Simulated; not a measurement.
All-electron atom: Po LXXIII in [Ne] 3s2.

All-electron calculation, scalar-relativistic Kohn-Sham, PBEsol, spin-unpolarised, spherical densities, point nucleus. Program: a radial shooting solver on a logarithmic mesh with Libxc functionals.

Energy parts (eV):
| part | energy |
|---|---|
| total | -418966.81 |
| kinetic | 497703.42 |
| electron-nucleus | -942284.96 |
| Hartree | 30128.01 |
| exchange-correlation | -4513.28 |

Orbitals (lengths in bohr, moments of r in powers of bohr; r(90%) holds 90 % of the orbital's charge):
orbital,occ.,eigenvalue (eV),r(90%),<r^4>,<r^2>,<r>
1s,2,-99994.43,0.0285,3.118e-07,0.0003348,0.01552
2s,2,-23223.32,0.100,0.00004190,0.004934,0.06454
2p,6,-20789.64,0.0955,0.00003457,0.004202,0.05870
3s,2,-9521.212,0.226,0.001113,0.02757,0.1554
3p,0,-8812.293,0.229,0.001147,0.02754,0.1543
4s,0,-5115.483,0.406,0.01199,0.09349,0.2880

The highest occupied level is 3s at -9521.2 eV. Summed over all electrons, <r^2> = 0.09089 bohr^2, which gives a Langevin (diamagnetic) susceptibility term of -0.072 x 10^-6 cm^3/mol. The density falls to 0.001 e/bohr^3 at r = 0.45 bohr.

Time and hardware: the calculation behind this took 0.07 s of wall time on one thread (processor not recorded).
